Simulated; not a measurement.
Values are calculated unless marked as measured or tabulated.
Species: the plutonium ion Pu67+. Configuration: [Ar] 3d9.

Level of theory: Dirac Kohn-Sham, BLYP, spin-unpolarised, spherical densities, finite nucleus; open shells fill j = l - 1/2 first; Fermi nuclear charge, rms radius 5.8948 fm (a radial shooting solver on a logarithmic mesh with Libxc functionals).

Energy parts (hartree):
part                       energy
total                 -25419.3611
kinetic                32221.1400
electron-nucleus      -60903.6181
Hartree                 3587.9004
exchange-correlation    -324.7833

Orbitals (lengths in bohr, moments of r in powers of bohr; r(max) is where P^2 peaks):
orbital  occ.  eigenvalue (hartree)    r(max)  <1/r>      <r>
1s1/2       2             -4647.657  0.007816  127.3  0.01323
2s1/2       2             -1007.795   0.04692  32.45  0.05453
2p1/2       2             -980.4037   0.03324  32.44  0.04397
2p3/2       4             -822.6568   0.04239  23.45  0.05439
3s1/2       2             -367.9212    0.1310  12.10   0.1391
3p1/2       2             -355.8784    0.1208  12.02   0.1301
3p3/2       4             -317.1360    0.1381  9.632   0.1472
3d3/2       4             -298.8944    0.1054  9.502   0.1262
3d5/2       5             -290.9169    0.1100  9.031   0.1312
4s1/2       0             -186.2270    0.2722  5.939   0.2731
4p1/2       0             -180.9303    0.2654  5.875   0.2668
4p3/2       0             -167.0337    0.2917  4.999   0.2915

The highest occupied level is 3d5/2 at -7916.3 eV. For comparison, the ionisation energy in NIST's Atomic Spectra Database is 7990 eV (theoretical). In exact Kohn-Sham theory the highest level is minus the ionisation energy; the functional's error, spin-orbit coupling or QED terms that a run lacks, the filling of open shells and the uncertainty of a tabulated value can all part the two.

Beside tabulated values, note that spin-unpolarised runs miss the spin-polarisation part of the exchange energy of open shells.

Time and hardware: the run behind this needed 0.08 s (wall time) on one thread (processor not recorded).
